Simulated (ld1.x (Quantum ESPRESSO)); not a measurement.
# Logarithmic derivatives: Rb (Z = 37), TM

rubidium, norm-conserving Troullier–Martins (Kleinman–Bylander form), made with ld1.x (Quantum ESPRESSO) 7.5 (revPBE, scalar-relativistic). Core [Kr], reference 5s1 5p0. Waves: 5p (bound, empty): rc 3.30 bohr; 4d channel at -0.05 Ry: rc 3.30 bohr; 5s (bound): rc 2.90 bohr. Local part: the s channel. Core correction: none.

The phase is arctan(r·u′/u) with u = r·R(r), unwrapped; energies in Ry, scanned from -2 to 5 Ry. A pole is an energy at which the radial function vanishes at the test radius. The pseudo phase is shifted by a multiple of π to meet the all-electron one at the reference energy, and phase errors are pseudo minus all-electron; the curves can meet again beyond the range given. Levels narrower than the energy grid can be missing from the lists of poles.

```tsv
channel	radius (bohr)	reference energy (Ry)	poles, all-electron	poles, pseudo	unbroken range about the reference energy with phases within 0.05 rad	phase error 1 Ry above the reference energy (rad)
s	3.61	-0.16	1.42	0.65, 2.40	below 0.1	-0.519
p	3.61	-0.06	-1.11, 2.20	1.99	-0.9 to 0.3	-0.109
d	3.61	-0.05	0.62, 3.73	0.68	below 1.0	+0.049
```

Note: ghost state, extra bound levels that the all-electron valence spectrum of the same l lacks: p at -32.5 eV. A true bound ghost makes a file unfit for plane-wave use.

Phases in the s channel:

```tsv
E (Ry)	all-electron	pseudo
-2.00	1.372	1.350
-1.76	1.348	1.332
-1.52	1.323	1.309
-1.28	1.292	1.279
-1.04	1.250	1.238
-0.80	1.188	1.177
-0.56	1.084	1.075
-0.32	0.878	0.874
-0.08	0.366	0.362
0.16	-0.578	-0.658
0.40	-1.116	-1.253
0.64	-1.333	-1.559
0.88	-1.443	-2.122
1.12	-1.511	-4.110
1.36	-1.560	-4.459
1.60	-1.599	-4.569
1.84	-1.635	-4.629
2.08	-1.670	-4.670
2.32	-1.709	-4.703
2.56	-1.757	-4.730
2.80	-1.823	-4.756
3.04	-1.932	-4.783
3.28	-2.154	-4.812
3.52	-2.748	-4.848
3.76	-3.760	-4.896
4.00	-4.231	-4.974
4.24	-4.414	-5.132
4.48	-4.507	-5.616
4.72	-4.563	-6.915
4.96	-4.602	-7.463
```

Timing: the run behind this took 1.4 s on one thread (processor not recorded).
